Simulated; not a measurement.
Species: I14+. Configuration: [Kr] 4d3. Method: Dirac Kohn-Sham, PBE, spin-unpolarised, spherical densities, point nucleus; open shells fill j = l - 1/2 first; computed with a radial shooting solver on a logarithmic mesh with Libxc functionals.

Normalised radial functions P(r) = r R(r) (large component), r in bohr:

r	3d5/2	4d3/2
0.003852	0.0003	0.0002
0.004936	0.0006	0.0004
0.006377	0.0012	0.0008
0.008237	0.0024	0.0015
0.01064	0.0049	0.0030
0.01363	0.0098	0.0058
0.01761	0.0197	0.0112
0.02275	0.0387	0.0215
0.02939	0.0742	0.0404
0.03766	0.1357	0.0724
0.04865	0.2437	0.1278
0.06284	0.4177	0.2152
0.08118	0.6757	0.3404
0.104	1.0058	0.4919
0.1344	1.3920	0.6478
0.1736	1.7339	0.7361
0.2242	1.9021	0.6623
0.2873	1.7975	0.3621
0.3712	1.4135	-0.1727
0.4794	0.8883	-0.7826
0.6193	0.4251	-1.2095
0.7936	0.1503	-1.2456
1.025	0.0335	-0.9121
1.324	0.0043	-0.4622
1.711	0.0003	-0.1508
2.192	0.0000	-0.0298
2.832	0.0000	-0.0028

3d5/2: eigenvalue -909.71 eV, 0 radial nodes, <r> = 0.288 bohr, 90 % of the charge inside 0.451 bohr. 4d3/2: eigenvalue -321.52 eV, 1 radial node at r = 0.345 bohr, <r> = 0.778 bohr, 90 % of the charge inside 1.14 bohr.

Run time: the run behind this took 0.14 s of wall time on one thread (processor not recorded).
